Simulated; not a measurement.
Computed with an electronic-structure code on PBE0-D4/def2-TZVP structures; ΔE is electronic, products minus reactants. CCSD(T)/CBS adds triple-zeta CCSD(T) − MP2 to the extrapolated MP2 energy (def2 sets, frozen cores). This one scheme is used for every species. Functionals use def2-TZVPP. B3LYP here is the variant with VWN-RPA as its local correlation; programs differ in this. Each species was taken in one conformer, which may not be the lowest.

Reaction (formal hydrolysis of a C–C bond): `BCC(C)=S` + H₂O → `BCC(O)=S` + CH₄

(1) Is it downhill or uphill in electronic energy at CCSD(T)/CBS, and by how much? (Estimate.)

(2) What do these levels give: PBE-D4, r2SCAN-D4, PBE0-D4, B3LYP-D4, ωB97M-V, PBE, r2SCAN, HF/def2-TZVPP, MP2/def2-TZVPP, MP2/def2-QZVPP, SCS-MP2/def2-QZVPP, MP2/CBS(def2)? (Best estimate.)

Largest T1 diagnostic among the species: 0.016.

## Answers

(1) The calculation gave: Uphill: ΔE = +0.8 kcal/mol.

(2) The program gave: PBE-D4 -4.6, r2SCAN-D4 -4.8, PBE0-D4 -2.9, B3LYP-D4 -2.9, ωB97M-V -2.3, PBE -5.4, r2SCAN -5.0, HF/def2-TZVPP -1.4, MP2/def2-TZVPP 0.4, MP2/def2-QZVPP 1.2, SCS-MP2/def2-QZVPP 0.9, MP2/CBS(def2) 1.7 kcal/mol.

In def2-TZVPP, CCSD(T) changes the Hartree–Fock value by +1.0 kcal/mol (the triples alone add −0.4 kcal/mol) and MP2 changes it by +1.8 kcal/mol. The D4 term adds +1.3 kcal/mol with B3LYP and +0.7 kcal/mol with PBE0; it sums over pairs of atoms, weighted by their polarisabilities, and B3LYP, whose exchange is more repulsive, gets the larger term.

Wall-clock times of runs on species here (3 to 12 atoms): B97M-V/def2-TZVPP single point (2 runs), 0.55 to 1 s each on 2 threads; CCSD(T)/def2-TZVPP single point (4 runs), 0.3 s to 3.1 min each on 2 to 4 threads. The processor was Arm Neoverse V1 (where recorded). Some hosts were shared, so the times are rough. The program was a development build.
